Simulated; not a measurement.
Species: BF, SMILES `[B]F` (charge 0, multiplicity 1).

**Question.** Give a relaxed geometry from the program with B3LYP-D3(BJ)/def2-TZVP.

**Answer.** The end point of this relaxation (the atoms follow the SMILES).
Bond lengths (Å): B1–F2 1.265.
